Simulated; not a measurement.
Reactions of GeH$_{9}$N$_{3}$Si (`N[SiH2][NH][GeH2][NH2]`).

Calculated with an electronic-structure code (gas phase, PBE0-D4/def2-TZVP geometries, no zero-point term in ΔE). CBS: MP2 limit from def2 TZ/QZ plus the TZ coupled-cluster correction, frozen cores. This one scheme is used for every species. For Ge outer-core shells are correlated without core-valence functions, which leaves a few kJ/mol of doubt a bond. Scalar relativity is left out up to krypton. Each species was taken in one conformer, which may not be the lowest.

```
                                                                            reaction  CCSD/CBS(def2) (kJ/mol)  CCSD(T)/CBS(def2) (kJ/mol)
                     `N[SiH2][NH][GeH2][NH2]` + HCl → `[NH2][GeH2][Cl]` + `N[SiH2]N`                      -63                         -60
                `N[SiH2][NH][GeH2][NH2]` + `NCN` → `NCN[SiH2]N` + `[NH2][GeH2][NH2]`                       14                          14
      `N[SiH2][NH][GeH2][NH2]` + `C[SiH2]N` → `N[SiH2][CH2][GeH2][NH2]` + `N[SiH2]N`                       21                          20
                    `N[SiH2][NH][GeH2][NH2]` + NH₃ → `N[SiH2]N` + `[NH2][GeH2][NH2]`                       14                          16
`N[SiH2][NH][GeH2][NH2]` + `CC#C[SiH2]Cl` → `CC#[C][GeH2][NH2]` + `N[SiH2]N[SiH2]Cl`                      -30                         -30
  `N[SiH2][NH][GeH2][NH2]` + `N[SiH](O)S` → `N[SiH2]S[SiH](N)O` + `[NH2][GeH2][NH2]`                       -7                         -12
                    `N[SiH2][NH][GeH2][NH2]` + CH₃NH₂ → `[NH2][GeH3]` + `NCN[SiH2]N`                       85                          85
```

Largest T1 diagnostic: 0.012, for `N[SiH2]S[SiH](N)O`.

Wall times of runs on species here (2 to 15 atoms): PBE0-D4/def2-TZVP relaxation (17 runs), 0.65 s to 3 min each on 2 to 4 threads, plus one NVIDIA H100 GPU for 3 of the runs; PBE0-D4/def2-TZVP vibrational analysis (10 runs), 1.5 s to 2.4 min each on 2 threads. They ran on various AMD EPYC, Arm Neoverse and Intel Xeon processors (where recorded). Some hosts and some GPUs were shared, and the program was a development build.
